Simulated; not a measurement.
`O[SiH2]/C=C\[SiH2]O` from Hartree–Fock to CCSD(T)

Z-matrix (Å, degrees):
```
Si
C 1 1.863
O 1 1.668 2 112.9
H 1 1.488 2 107.3 3 -120.2
H 1 1.480 2 112.7 3 118.4
C 2 1.339 1 128.0 3 -38.9
H 2 1.093 1 114.5 3 140.1
H 3 0.959 1 116.7 2 -73.4
Si 6 1.870 2 129.3 1 -2.3
H 6 1.094 2 116.9 1 178.4
O 9 1.636 6 114.0 2 -10.5
H 9 1.493 6 106.9 2 114.3
H 9 1.484 6 108.0 2 -129.1
H 11 0.968 9 116.4 6 53.7
```

Charge 0, multiplicity 1. Geometry: relaxed with PBE0-D4/def2-TZVP. It is one conformer, not always the lowest. Frozen core, restricted reference. CBS rows extrapolate triple and quadruple zeta; past MP2 they add the triple-zeta difference.

```csv
basis,HF (Eh),MP2 corr.,CCSD corr.,(T),CCSD(T) total
def2-TZVPP,-808.18927,?,-1.09917,-0.04365,?
def2-QZVPP,?,?,–,–,–
CBS(def2),-808.22244,?,-1.23678,as TZ,?
```

(1) Fill in the withheld values. (Best estimate.)

Answers

(1) The calculation gave: def2-TZVPP MP2 corr.: -1.04964; def2-TZVPP CCSD(T) total: -809.33209; def2-QZVPP HF (Eh): -808.21842; def2-QZVPP MP2 corr.: -1.12869; CBS(def2) MP2 corr.: -1.18725; CBS(def2) CCSD(T) total: -809.50287.

Wall-clock times of runs on this molecule (14 atoms): CCSD(T)/def2-TZVPP single point, 21 s; MP2/def2-QZVPP single point, 21 s; PBE0-D4/def2-TZVPP single point, 51 s; PBE0-D4/def2-TZVP relaxation, 77 s. They ran on one NVIDIA H100 GPU, with 2 threads of AMD EPYC 7R13. The hosts and some GPUs were shared with other jobs. The program was a development build.
